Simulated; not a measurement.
Values are calculated unless marked as measured or tabulated.
Exchange energies: the exact (Fock) value of the Kohn-Sham orbitals and density-functional approximations, as 100 (|E| - |E exact|)/|E exact|, negative where the magnitude is too small. Species: In20+ [Ar] 3d10 4s1; Pd [Kr] 4d10; Zn+ [Ar] 3d10 4s1. Level of theory: non-relativistic Kohn-Sham, exchange-only PBE, spin-polarised, spherical densities, point nucleus (a radial shooting solver on a logarithmic mesh with Libxc functionals). Every spin shell is full or empty, so the densities are truly spherical. Functionals are evaluated on that one density, not self-consistently.

\begin{tabular}{lrrr}
functional & In20+ & Pd & Zn+ \\ \hline
exact (hartree) & -135.988 & -138.876 & -69.2669 \\
LDA & -5.47 & -4.95 & -5.67 \\
B88 & -0.09 & +0.10 & +0.40 \\
revPBE & -0.37 & -0.21 & +0.14 \\
PW86 & -0.26 & -0.07 & +0.50 \\
SOGGA & -2.59 & -2.27 & -2.39 \\
B86b & -0.12 & +0.08 & +0.42 \\
G96 & +0.23 & +0.41 & +0.63 \\
EV93 & -0.13 & -0.17 & +0.53 \\
revTPSS & -1.00 & -0.83 & -0.43 \\
r2SCAN & -0.17 & -0.04 & +0.22 \\
MS2 & -0.66 & -0.49 & -0.07 \\
Tao-Mo & -0.90 & -0.72 & -0.28 \\
MVS & -0.06 & +0.11 & +0.22 \\
\end{tabular}

Run times: 3 timed runs behind this needed 0.18 to 0.26 s of wall time each, on one thread (processor not recorded).
